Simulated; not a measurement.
Q: Coherent X-ray form factor from a spherical all-electron density. All-electron calculation, Dirac Kohn-Sham, PBE, spin-unpolarised, spherical densities, point nucleus. Program: a radial shooting solver on a logarithmic mesh with Libxc functionals.

sin(theta)/lambda (1/angstrom)  f0 (electrons)
0.05                                   101.729
0.1                                     98.410
0.15                                    94.009
0.2                                     89.237
0.25                                    84.418
0.3                                     79.696
0.4                                     70.911
0.5                                     63.378
0.6                                     57.149
0.8                                     47.746
1                                       41.014
1.25                                    34.726
1.5                                     29.720
2                                       21.919

The species is in the configuration that NIST lists as its ground one. Which atom or ion scatters so?

A: The rutherfordium ion Rf+, [Rn] 5f14 6d1 7s2. Extrapolating in s^2 from the first two rows gives f0(0) = 102.8, near the electron count 103; among species with that count, the fall with angle is slower the higher Z, and the table is that of Z = 104; from so few rows the species is fixed only to a neighbour or two.

Cost: the run behind this took 0.23 s (wall time) on one thread of Arm Neoverse V2. The host was shared, so the time is rough.
